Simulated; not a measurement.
A set of 12 reactions (ligand exchange), with CCSD(T)/CBS values in kJ/mol:

| reaction | ΔE |
| --- | --- |
| `F[SiH2][GeH]([F])[Cl]` + `N[SiH](O)F` → `O[SiH](F)N[SiH2]F` + `[F][GeH2][Cl]` | -75.0 |
| `C=C=C(Cl)O[SiH3]` + `OP[SiH3]` → `OP([SiH3])[SiH3]` + `C=C=C(O)Cl` | 65.8 |
| `[SiH3][SiH]1[CH2][SbH]1` + `[OH][Hf]([Cl])([Cl])[Cl]` → `[SiH3][O][Hf]([Cl])([Cl])[Cl]` + `[CH2]1[SiH2][SbH]1` | -94.6 |
| `CN[SiH](N)N` + H₂S → `N[SiH](N)S` + CH₃NH₂ | -2.2 |
| `[AlH2][SiH2][ZnH]` + CH₃SH → `C[S][ZnH]` + `[AlH2][SiH3]` | -49.3 |
| `O[SiH2]O[SiH2]F` + HI → `F[SiH2]I` + `O[SiH2]O` | 41.3 |
| `N[CH](F)[SnH3]` + `C[SeH]` → `C[Se][SnH3]` + `NCF` | -118.4 |
| `OC[SiH2][TeH]` + `C=N` → `C=N[SiH2][TeH]` + CH₃OH | -64.0 |
| `[SiH3]OB(Cl)Cl` + `CCO` → `CCOB(Cl)Cl` + `O[SiH3]` | -6.3 |
| `CBCC` + `OCO` → `CBOCO` + `CC` | -142.5 |
| `F[Si](F)(F)CS` + CH₃NH₂ → `CN[Si](F)(F)F` + CH₃SH | -77.5 |
| `N=C(F)[SiH3]` + `NCF` → `FCN[SiH3]` + `N=CF` | -49.3 |

Calculated with an electronic-structure code (gas phase, PBE0-D4/def2-TZVP geometries, no zero-point term in ΔE). CBS: MP2 limit from def2 TZ/QZ plus the TZ coupled-cluster correction, frozen cores. This one scheme is used for every species. Functionals use def2-TZVPP. B3LYP here is the variant with VWN-RPA as its local correlation; programs differ in this. def2 core potentials past Kr. For Ge, Hf, I, Sb, Se, Sn, Te outer-core shells are correlated without core-valence functions, which leaves a few kJ/mol of doubt a bond. Scalar relativity is left out up to krypton. Each species was taken in one conformer, which may not be the lowest.

Task: Give the mean, mean absolute and largest difference (level minus CCSD(T)/CBS, kJ/mol) for: PBE-D4, B3LYP-D4, ωB97X-V, ωB97M-V, B2PLYP, PBE, r2SCAN, PBE0, B3LYP, CCSD/def2-TZVPP, CCSD(T)/def2-TZVPP, HF/def2-QZVPP, MP2/CBS(def2), CCSD/CBS(def2). (Estimate.)

Result: Computed: 
| level | mean | mean absolute | largest |
| --- | --- | --- | --- |
| PBE-D4 | 3.9 | 11.3 | 24.2 |
| B3LYP-D4 | 1.2 | 2.6 | 7.7 |
| ωB97X-V | 1.3 | 1.5 | 6.3 |
| ωB97M-V | 1.1 | 1.6 | 6.2 |
| B2PLYP | -0.5 | 3.0 | -7.6 |
| PBE | 3.7 | 11.3 | 21.8 |
| r2SCAN | 0.6 | 3.5 | -7.2 |
| PBE0 | 1.7 | 7.0 | 15.1 |
| B3LYP | 0.8 | 3.6 | 8.4 |
| CCSD/def2-TZVPP | 1.0 | 4.3 | 10.7 |
| CCSD(T)/def2-TZVPP | 1.3 | 3.2 | 7.9 |
| HF/def2-QZVPP | -5.3 | 14.5 | -32.3 |
| MP2/CBS(def2) | -3.3 | 3.9 | -7.5 |
| CCSD/CBS(def2) | -0.3 | 1.8 | -4.0 |

The largest T1 diagnostic in the set is 0.015, for `[AlH2][SiH2][ZnH]` (customary mark 0.02).

CCSD(T)/CBS is a level of theory with its own doubt, and the functionals carry their triple-zeta basis error, so these figures describe this set and don't rank the functionals.

Wall-clock times of runs on species here (2 to 14 atoms): PBE-D4/def2-TZVPP single point (45 runs), 0.2 to 13 s each on 2 to 4 threads, plus one NVIDIA H100 GPU for 2 of the runs; B97M-V/def2-TZVPP single point (37 runs), 0.55 to 86 s each on 2 to 4 threads, plus one NVIDIA H100 GPU for 2 of the runs; MP2/def2-QZVPP single point (33 runs), 3.3 to 66 s each on 2 to 4 threads, plus one NVIDIA H100 GPU for 3 of the runs; PBE0-D4/def2-TZVP vibrational analysis (35 runs), 2.9 s to 3.1 min each on 2 to 4 threads, plus one NVIDIA H100 GPU for one of the runs. They ran on various AMD EPYC, Arm Neoverse and Intel Xeon processors (where recorded). Some hosts and some GPUs were shared, and the program was a development build.
